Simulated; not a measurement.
All-electron atom: the nobelium ion No51+ in [Kr] 4d10 4f5.

All-electron calculation, scalar-relativistic Kohn-Sham, BLYP, spin-unpolarised, spherical densities, finite nucleus; Fermi nuclear charge, rms radius 5.9 fm (estimated from 0.836 A^(1/3) + 0.57 fm). Program: a radial shooting solver on a logarithmic mesh with Libxc functionals.

Energy parts (hartree):
| part | energy |
|---|---|
| total | -34796.0962 |
| kinetic | 43383.3414 |
| electron-nucleus | -85436.7760 |
| Hartree | 7728.9352 |
| exchange-correlation | -471.5967 |

Orbitals (lengths in bohr, moments of r in powers of bohr; r(max) is where P^2 peaks; r(90%) holds 90 % of the orbital's charge):
| orbital | occ. | eigenvalue (hartree) | r(90%) | r(max) |
|---|---|---|---|---|
| 1s | 2 | -5599.508 | 0.0218 | 0.006633 |
| 2s | 2 | -1162.244 | 0.0765 | 0.04084 |
| 2p | 6 | -943.3548 | 0.0770 | 0.03612 |
| 3s | 2 | -366.7617 | 0.185 | 0.1163 |
| 3p | 6 | -307.1066 | 0.197 | 0.1217 |
| 3d | 10 | -263.9533 | 0.186 | 0.1000 |
| 4s | 2 | -155.4412 | 0.369 | 0.2526 |
| 4p | 6 | -134.7897 | 0.401 | 0.2724 |
| 4d | 10 | -117.8730 | 0.411 | 0.2706 |
| 4f | 5 | -102.5580 | 0.389 | 0.2237 |
| 5s | 0 | -84.46175 | 0.645 | 0.4699 |
| 5p | 0 | -75.80267 | 0.698 | 0.5084 |
| 5d | 0 | -68.24838 | 0.734 | 0.5287 |

The highest occupied level is 4f at -2790.7 eV. Summed over all electrons, <r^2> = 2.329 bohr^2, which gives a Langevin (diamagnetic) susceptibility term of -1.84 x 10^-6 cm^3/mol. For comparison, the ionisation energy in NIST's Atomic Spectra Database is 2760 eV (theoretical). In exact Kohn-Sham theory the highest level is minus the ionisation energy, but local and semilocal functionals leave it too shallow, through self-interaction and a potential that decays too fast; potentials with the right tail come closer.

Beside tabulated values, note that spin-unpolarised runs miss the spin-polarisation part of the exchange energy of open shells, and scalar-relativistic runs lack spin-orbit coupling.

Timing: the calculation behind this took 0.11 s of wall time on one thread (processor not recorded).
